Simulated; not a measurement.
Reactions of `C[SiH2][Al]1[CH2][SiH2]1`.

Calculated with an electronic-structure code (gas phase, PBE0-D4/def2-TZVP geometries, no zero-point term in ΔE). CBS: MP2 limit from def2 TZ/QZ plus the TZ coupled-cluster correction, frozen cores. DFT in def2-TZVPP. Elements past krypton have def2 core potentials. For Ga, Ge, I, Se outer-core shells are correlated without core-valence functions, which leaves a few kJ/mol of doubt a bond. Scalar relativity is left out up to krypton. One conformer a species, not always the lowest.

```json
{"reaction": "`C[SiH2][Al]1[CH2][SiH2]1` + `O=C[SeH]` → `C[SiH2][Se]C=O` + `[CH2]1[AlH][SiH2]1`", "ωB97M-V (kJ/mol)": "-56", "CCSD(T)/CBS(def2) (kJ/mol)": "-54"}
{"reaction": "`C[SiH2][Al]1[CH2][SiH2]1` + `[SiH3]C[SiH2]Cl` → `[SiH3][Al]1[CH2][SiH2]1` + `C[SiH2]C[SiH2]Cl`", "ωB97M-V (kJ/mol)": "-7", "CCSD(T)/CBS(def2) (kJ/mol)": "-7"}
{"reaction": "`C[SiH2][Al]1[CH2][SiH2]1` + `C=C(N)I` → `C=C(I)NC` + `[SiH3][Al]1[CH2][SiH2]1`", "ωB97M-V (kJ/mol)": "58", "CCSD(T)/CBS(def2) (kJ/mol)": "57"}
{"reaction": "`C[SiH2][Al]1[CH2][SiH2]1` + `S[SiH2][GaH2]` → `C[SiH2]S[SiH2][GaH2]` + `[CH2]1[AlH][SiH2]1`", "ωB97M-V (kJ/mol)": "-65", "CCSD(T)/CBS(def2) (kJ/mol)": "-62"}
{"reaction": "`C[SiH2][Al]1[CH2][SiH2]1` + `C[BH][AlH][F]` → `[SiH3][Al]1[CH2][SiH2]1` + `C[BH][Al]([CH3])[F]`", "ωB97M-V (kJ/mol)": "-10", "CCSD(T)/CBS(def2) (kJ/mol)": "-10"}
{"reaction": "`C[SiH2][Al]1[CH2][SiH2]1` + `[SH][GeH2][Cl]` → `[Cl][Al]1[CH2][SiH2]1` + `C[SiH2][GeH2][SH]`", "ωB97M-V (kJ/mol)": "-96", "CCSD(T)/CBS(def2) (kJ/mol)": "-96"}
{"reaction": "`C[SiH2][Al]1[CH2][SiH2]1` + `[F][Al]([SiH3])[Cl]` → `C[SiH2][Al]([F])[Cl]` + `[SiH3][Al]1[CH2][SiH2]1`", "ωB97M-V (kJ/mol)": "-1", "CCSD(T)/CBS(def2) (kJ/mol)": "-1"}
{"reaction": "`C[SiH2][Al]1[CH2][SiH2]1` + `OC(F)F` → `C[SiH2]C(O)F` + `[F][Al]1[CH2][SiH2]1`", "ωB97M-V (kJ/mol)": "-160", "CCSD(T)/CBS(def2) (kJ/mol)": "-163"}
```

Largest T1 diagnostic: 0.015, for `O=C[SeH]`.

Wall times of runs on species here (5 to 14 atoms): PBE0-D4/def2-TZVPP single point (21 runs), 1.4 to 7 s each on 2 to 4 threads, plus one NVIDIA H100 GPU for 2 of the runs; PBE0-D4/def2-TZVP vibrational analysis (14 runs), 39 s to 4.2 min each on 2 to 4 threads, plus one NVIDIA H100 GPU for one of the runs. They ran on various AMD EPYC, Arm Neoverse and Intel Xeon processors (where recorded). Some hosts and some GPUs were shared, and the program was a development build.
